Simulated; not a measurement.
System: mercury atom, Hg, charge 0, multiplicity 1.

Parts of the frozen-core correlation energy in def2-SVP (unnamed code hartree). Frozen orbitals: 4; correlated occupied orbitals by spin: 6 and 6; virtual: 22 and 22.

```json
[
 {"term": "reference (HF)", "value": "-152.55040"},
 {"term": "MP2 opposite-spin", "value": "-0.19563"},
 {"term": "MP2 same-spin", "value": "___"},
 {"term": "CCSD correlation", "value": "-0.28235"},
 {"term": "(T)", "value": "___"},
 {"term": "CCSDT minus CCSD(T)", "value": "0.00014"},
 {"term": "CCSDT(Q) minus CCSD(T)", "value": "-0.00039"},
 {"term": "T1 diagnostic", "value": "0.014"},
 {"term": "largest doubles amplitude", "value": "___"}
]
```

Question: Complete the blanks.

Answer: 
- MP2 same-spin, value: -0.10453
- (T), value: -0.00418
- largest doubles amplitude, value: 0.065
